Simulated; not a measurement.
A set of 12 reactions (redistribution), with CCSD(T)/CBS values in kJ/mol:

```csv
reaction,ΔE
`[OH][InH][Cl]` + `C[N](C)[Ga]([Br])[Br]` → `C[N](C)[InH][OH]` + `[Cl][Ga]([Br])[Br]`,56.2
`C=C[SiH](F)S[SiH2]Cl` + `O[SiH2][SiH2]F` → `C=C[SiH](F)[SiH2]F` + `O[SiH2]S[SiH2]Cl`,1.9
`[SiH3]B1CO1` + `N#[C][InH2]` → `[InH2][B]1CO1` + `N#C[SiH3]`,-0.5
`CB(O)SCO` + BH₃ → `CBO` + `BSCO`,-40.0
`C[B](C)[AlH2]` + `[O]=[Mo](=[O])([F])[Cl]` → `C[B](F)[AlH2]` + `[CH3][Mo](=[O])(=[O])[Cl]`,-26.7
`O[BH][GeH3]` + `[NH2][Y]([F])[F]` → `N[BH][GeH3]` + `[OH][Y]([F])[F]`,-85.5
`[NH2][AlH][Cl]` + `[SiH3]N[SiH]1CO1` → `[Cl][AlH][SiH]1CO1` + `NN[SiH3]`,362.5
`CC[SiH]([SiH3])Cl` + `[NH2][AlH][SiH3]` → `[NH2][AlH][SiH]([SiH3])Cl` + `CC[SiH3]`,6.4
`CC[SiH]([SiH3])Cl` + `[F][Ge]([SH])([Cl])[Cl]` → `CC[SiH](Cl)Cl` + `[F][Ge]([SiH3])([SH])[Cl]`,-62.5
`FC[Se][SiH3]` + `S=C[SiH2]S` → `[SiH3][SeH]` + `FCC(=S)[SiH2]S`,-30.1
`[SiH3][GeH2][SiH2][SiH2][GeH3]` + `[SiH3][GeH2][Cl]` → `[SiH3][GeH2][SiH2][GeH2][SiH3]` + `Cl[SiH2][GeH3]`,-35.9
`CB(O)Br` + `OBC(F)S` → `OB(O)Br` + `CBC(F)S`,24.2
```

Isolated molecules relaxed with PBE0-D4/def2-TZVP; ΔE leaves out vibrations. CBS: MP2 limit from def2 TZ/QZ plus the TZ coupled-cluster correction, frozen cores. This one scheme is used for every species. DFT in def2-TZVPP. B3LYP here is the variant with VWN-RPA as its local correlation; programs differ in this. Elements past krypton have def2 core potentials. For Br, Ga, Ge, In, Mo, Se, Y outer-core shells are correlated without core-valence functions, which leaves a few kJ/mol of doubt a bond. Scalar relativity is left out up to krypton. Each species was taken in one conformer, which may not be the lowest. Close contacts that the SMILES don't draw, and that count in the energies: S···B 2.17 Å in `CBC(F)S`.

Question: Give the mean, mean absolute and largest difference (level minus CCSD(T)/CBS, kJ/mol) for: PBE-D4, r2SCAN-D4, PBE0-D4, B3LYP-D4, ωB97X-V, ωB97M-V, B2PLYP, r2SCAN, PBE0, MP2/def2-TZVPP, HF/def2-QZVPP, MP2/def2-QZVPP, SCS-MP2/def2-QZVPP, HF/CBS(def2). (Best estimate.)

Answer: The calculation gave: 
```json
{"level": "PBE-D4", "mean": "-3.4", "mean absolute": "9.3", "largest": "-47.0"}
{"level": "r2SCAN-D4", "mean": "-0.3", "mean absolute": "5.2", "largest": "18.0"}
{"level": "PBE0-D4", "mean": "-2.0", "mean absolute": "6.6", "largest": "-31.3"}
{"level": "B3LYP-D4", "mean": "-0.1", "mean absolute": "3.3", "largest": "-15.3"}
{"level": "ωB97X-V", "mean": "1.3", "mean absolute": "4.3", "largest": "-15.7"}
{"level": "ωB97M-V", "mean": "0.1", "mean absolute": "1.5", "largest": "6.8"}
{"level": "B2PLYP", "mean": "0.4", "mean absolute": "2.7", "largest": "7.4"}
{"level": "r2SCAN", "mean": "-0.5", "mean absolute": "5.2", "largest": "17.9"}
{"level": "PBE0", "mean": "-2.5", "mean absolute": "6.9", "largest": "-32.2"}
{"level": "MP2/def2-TZVPP", "mean": "1.1", "mean absolute": "3.1", "largest": "15.5"}
{"level": "HF/def2-QZVPP", "mean": "5.3", "mean absolute": "7.2", "largest": "17.2"}
{"level": "MP2/def2-QZVPP", "mean": "0.7", "mean absolute": "3.9", "largest": "18.3"}
{"level": "SCS-MP2/def2-QZVPP", "mean": "1.8", "mean absolute": "2.6", "largest": "13.3"}
{"level": "HF/CBS(def2)", "mean": "5.4", "mean absolute": "7.2", "largest": "17.2"}
```

The largest T1 diagnostic in the set is 0.025, for `[CH3][Mo](=[O])(=[O])[Cl]` (customary mark 0.02).

CCSD(T)/CBS is a level of theory with its own doubt, and the functionals carry their triple-zeta basis error, so these figures describe this set and don't rank the functionals.

Wall times of runs on species here (4 to 17 atoms): PBE-D4/def2-TZVPP single point (47 runs), 0.65 to 11 s each on 2 to 4 threads, plus one NVIDIA H100 GPU for 8 of the runs; r2SCAN-D4/def2-TZVPP single point (47 runs), 0.9 to 16 s each on 2 to 4 threads, plus one NVIDIA H100 GPU for 8 of the runs; B97M-V/def2-TZVPP single point (35 runs), 1.1 to 25 s each on 2 to 4 threads, plus one NVIDIA H100 GPU for 4 of the runs; MP2/def2-QZVPP single point (42 runs), 3.2 to 39 s each on 2 to 4 threads, plus one NVIDIA H100 GPU for 12 of the runs; CCSD(T)/def2-TZVPP single point (47 runs), 0.85 s to 9.5 min each on 2 to 4 threads, plus one NVIDIA H100 GPU for 14 of the runs; PBE0-D4/def2-TZVP vibrational analysis (31 runs), 3.5 s to 3.7 min each on 2 to 4 threads, plus one NVIDIA H100 GPU for 3 of the runs. They ran on various AMD EPYC, Arm Neoverse and Intel Xeon processors (where recorded). Some hosts and some GPUs were shared, and the program was a development build.
